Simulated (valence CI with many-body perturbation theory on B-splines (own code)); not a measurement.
## Sg+: key properties

Level of theory: configuration interaction combined with many-body perturbation theory (CI+MBPT): five valence electrons over a frozen Dirac-Fock core [Rn] 5f14, radial functions for each j: 7 s, 7 p, 8 d, 6 f, 4 g, 1 h, with the one-electron correlation potential Σ1, the two-electron term Σ2, the three-electron term Σ3, Breit, model QED; selected CI, second order for the rest, scaled by the run's own slope (own B-spline code, finite nucleus).

For open d shells near neutrality this method errs by about 400 cm⁻¹ on average, and by 1,000 to 3,000 in the worst levels. Among the levels kept, up to 1300 cm⁻¹ of a level comes from second order outside the variational space, and about a tenth of that is noise between levels of different J, which matters for small intervals.

Names give the largest LS component (configuration and term), which can be under half, so a name can repeat, a term be missing and a line seem to break the LS rules; names also repeat where a configuration has a term twice.

Rates and lifetimes use the calculated energies. Strong lines usually hold to 10 to 20 %, long lifetimes can be off by a factor of two.

What is the ground level?

6d³7s² ⁴F_3/2, composition 59 % 6d³7s² ⁴F + 22 % 6d³7s² ²D + 4 % 6d³7s² ²P, g = 0.587.

What is the ionisation energy?

16.713 eV; NIST lists 17.1 ± 0.5 eV (semi-empirical).

Among levels below 4.775 eV, which E1 lines absorb most strongly from the ground level?

to 6d³7s7p ⁶G°_5/2 at 295.4 nm, f = 0.0170; to 6d²7s²7p ⁴G°_5/2 at 280.9 nm, f = 0.0154; to 6d²7s²7p ²D°_3/2 at 289.2 nm, f = 0.00982.

Where does the other parity begin?

At 6d²7s²7p ⁴G°_5/2, 3.436 eV.

What are the static dipole polarisabilities of the lowest levels?

6d³7s² ⁴F_3/2 37.1 (tensor 0.27); 6d⁴7s ⁴P_1/2 37.4; 6d³7s² ⁴F_5/2 37.2; 6d³7s² ⁴P_3/2 37.6 (tensor 0.32) bohr³, of which the core gives 3.04.

How well does LS coupling describe the low levels?

Among the lowest 20 levels the leading LS term, summed over configurations, holds 57 % on average. For single configurations the figures are 45 % in LS and 51 % in jj coupling. Terms mix most in the J = 1/2 level at 3.155 eV, where the leading one holds 28 %.

Timing: the calculation behind this took 15 min of wall time on one thread of Intel Xeon at 2.3 GHz. The host was shared with other jobs, which can slow a run.
